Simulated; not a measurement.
The same redistribution along the group B, Al, Ga, In.

Calculated with an electronic-structure code (gas phase, PBE0-D4/def2-TZVP geometries, no zero-point term in ΔE). CCSD(T)/CBS is the MP2 limit (def2-TZVPP, def2-QZVPP) plus CCSD(T) − MP2 in def2-TZVPP, frozen cores. This one scheme is used for every species. Elements past krypton have def2 core potentials. For Ga, In outer-core shells are correlated without core-valence functions, which leaves a few kJ/mol of doubt a bond. Scalar relativity is left out up to krypton. One conformer a species, not always the lowest.

```csv
reaction,CCSD(T)/CBS(def2) (kJ/mol)
`SBS` + `C[SiH2]C(O)F` → `OBS` + `C[SiH2]C(F)S`,-60
`[SH][AlH][SH]` + `C[SiH2]C(O)F` → `[OH][AlH][SH]` + `C[SiH2]C(F)S`,-38
`[SH][GaH][SH]` + `C[SiH2]C(O)F` → `[OH][GaH][SH]` + `C[SiH2]C(F)S`,?
`[SH][InH][SH]` + `C[SiH2]C(O)F` → `[OH][InH][SH]` + `C[SiH2]C(F)S`,43
```

**Question.** Fill in the missing values. (Best estimate.)

**Answer.** The calculation gave: `[SH][GaH][SH]` + `C[SiH2]C(O)F` → `[OH][GaH][SH]` + `C[SiH2]C(F)S`: +15.6 kJ/mol.

Largest T1 diagnostic: 0.016, for `[OH][InH][SH]`.

Wall times of runs on species here (6 to 12 atoms): PBE0-D4/def2-TZVPP single point (10 runs), 0.85 to 3.8 s each; PBE0-D4/def2-TZVP vibrational analysis (8 runs), 20 s to 3.7 min each. They ran on 2 to 4 threads of various AMD EPYC, Arm Neoverse and Intel Xeon processors (where recorded). Some hosts were shared, and the program was a development build.
